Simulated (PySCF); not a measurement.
Cl2Pb, triplet, geometry from GFN2-xTB (such geometries of metal compounds can be far from the true shape) (an excited state: the ground state of PbCl2 is a closed-shell singlet; in this geometry the two Cl atoms lie unusually close together) (core potentials on Pb).

Input for PySCF:
```python
from pyscf import gto, scf, dft

mol = gto.M(
    atom='''
Pb    0.01144871   -0.01642557    0.68658980
Cl    0.85286476    1.01583236   -1.64722030
Cl   -0.90808794   -0.93660315   -1.66456578
''',
    basis='def2-sv(p)',
    ecp={'Pb': 'def2-sv(p)'},
    spin=2,
    verbose=4,
    symmetry=True,
)

mf = dft.UKS(mol)
mf.xc = 'lda,vwn'
mf.kernel()
mf.analyze()
```

Problem. What does this run give for the number of basis functions, dipole moment, HOMO energy, total energy?

Solution. 
The number of basis functions is 62 and the dipole moment is 2.77 D. The HOMO energy comes out as -3.90 eV and the total energy is -1109.7650 Eh.

These values belong to the triplet on which the SCF converged, not to the singlet ground state of PbCl2.
